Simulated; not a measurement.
Values are calculated unless marked as measured or tabulated.
Species: Ba4+. Configuration: [Kr] 4d9.75 5s2 5p4 6p0.25 (fractional occupations, a model configuration). Code: a radial shooting solver on a logarithmic mesh with Libxc functionals. Model: Dirac Kohn-Sham, LDA (Slater exchange, Perdew-Wang correlation), spin-unpolarised, spherical densities, finite nucleus; open shells fill j = l - 1/2 first; Fermi nuclear charge, rms radius 4.8378 fm.

Unscreened Slater integrals over Kohn-Sham orbitals (eV). Large and small components are both included. Empty in this configuration: 6p3/2.

\begin{tabular}{lr}
integral & value \\ \hline
F0(6p1/2,6p1/2) & 6.7541 \\
F0(6p1/2,5p3/2) & 8.2500 \\
G2(6p1/2,5p3/2) & 0.74376 \\
F0(6p1/2,5p1/2) & 8.2991 \\
G0(6p1/2,5p1/2) & 0.52831 \\
F0(6p1/2,5s1/2) & 8.4213 \\
G1(6p1/2,5s1/2) & 0.82130 \\
F0(6p1/2,6p3/2) & 6.6614 \\
G2(6p1/2,6p3/2) & 3.6213 \\
F0(5p3/2,5p3/2) & 13.757 \\
F2(5p3/2,5p3/2) & 7.4837 \\
F0(5p3/2,5p1/2) & 13.998 \\
G2(5p3/2,5p1/2) & 7.5716 \\
F0(5p3/2,5s1/2) & 14.594 \\
G1(5p3/2,5s1/2) & 9.7708 \\
F0(5p3/2,6p3/2) & 8.0675 \\
F2(5p3/2,6p3/2) & 2.5839 \\
G0(5p3/2,6p3/2) & 0.51672 \\
G2(5p3/2,6p3/2) & 0.73119 \\
F0(5p1/2,5p1/2) & 14.259 \\
F0(5p1/2,5s1/2) & 14.903 \\
G1(5p1/2,5s1/2) & 10.242 \\
F0(5p1/2,6p3/2) & 8.1145 \\
G2(5p1/2,6p3/2) & 0.74296 \\
F0(5s1/2,5s1/2) & 15.673 \\
F0(5s1/2,6p3/2) & 8.2317 \\
G1(5s1/2,6p3/2) & 0.86702 \\
F0(6p3/2,6p3/2) & 6.5745 \\
F2(6p3/2,6p3/2) & 3.5926 \\
\end{tabular}

Time and hardware: the calculation behind this took 0.12 s of wall time on one thread (processor not recorded).
